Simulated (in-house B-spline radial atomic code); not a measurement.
Checks on a self-consistent run for Ra V (Ra4+), [Xe] 4f14 5d9 6s2 6p4 7f1. Method: Dirac-Hartree-Fock, average of configuration, Fermi nucleus of rms radius 5.7211 fm. Calculated with an all-electron radial atomic-structure program (B-spline basis).

```csv
orbital,q,ε (Eh),<1/r>,<r²>,small-component weight
1s1/2,2,-3847.78490,113.391,0.000296347,0.11483
2s1/2,2,-714.68997,28.4177,0.00439538,0.026852
2p1/2,2,-687.13824,28.3277,0.00306418,0.026935
2p3/2,4,-573.97668,21.636,0.00423184,0.023178
3s1/2,2,-181.70871,10.3948,0.0283666,0.0091701
3p1/2,2,-169.25976,10.2905,0.0256602,0.009107
3p3/2,4,-143.20962,8.53592,0.031816,0.008022
3d3/2,4,-123.34200,8.4179,0.0240982,0.0078765
3d5/2,6,-117.98485,8.04742,0.0257511,0.0075941
4s1/2,2,-47.68885,4.42865,0.13317,0.0032375
4p1/2,2,-42.12065,4.31697,0.133917,0.0031381
4p3/2,4,-35.40170,3.73508,0.161492,0.0027523
4d3/2,4,-26.41903,3.54079,0.163869,0.0025332
4d5/2,6,-25.16035,3.41185,0.173085,0.0024296
5s1/2,2,-11.93375,1.9061,0.601587,0.00095427
5p1/2,2,-9.75193,1.79528,0.664627,0.00086953
5p3/2,4,-8.26105,1.58905,0.79974,0.00074639
4f5/2,6,-13.35775,3.11526,0.173222,0.0020714
4f7/2,8,-13.04823,3.06677,0.178048,0.002029
5d3/2,3.6,-4.99877,1.37309,1.04394,0.00058183
5d5/2,5.4,-4.77863,1.32646,1.10535,0.00055176
6s1/2,2,-3.22671,0.82248,2.84484,0.00024008
6p1/2,1.3333,-2.56681,0.747373,3.40692,0.00020464
6p3/2,2.6667,-2.27793,0.672792,4.06345,0.00017383
7f5/2,0.42857,-0.43906,0.189128,61.7922,2.5284e-05
7f7/2,0.57143,-0.43770,0.188539,62.2403,2.5171e-05
```

Electron-electron repulsion V_ee = 8850.5740 hartree.

**Question.** What total energy follows from the eigenvalues?

**Answer.** The eigenvalues count the repulsion twice, so E = Σqε - V_ee = -16170.186 - 8850.574 = -25020.760 hartree; the run printed -25020.760.

**Question.** Does the Dirac virial theorem hold?

**Answer.** For a point nucleus E = -2c²Σq·w, with w the small-component weight. Here Σq·w = 0.66573 and c = 137.0360, so the ratio E/(-2c²Σq·w) is 1.000695; the finite nucleus accounts for the departure from 1.

**Question.** What diamagnetic shielding (Lamb formula) and susceptibility (Langevin formula) do the radii give?

**Answer.** σ = (α²/3)Σq<1/r> = 725.069/(3·137.036²) = 12870 ppm, and χ = -0.79199×10⁻⁶·Σq<r²> = -82.71×10⁻⁶ cm³/mol with Σq<r²> = 104.43 bohr². Both are non-relativistic formulas without the paramagnetism of open shells; for so heavy an element the full relativistic shielding is larger by tens of per cent and can be twice as large.

The calculation behind this took 1.8 s on one thread (processor not recorded).
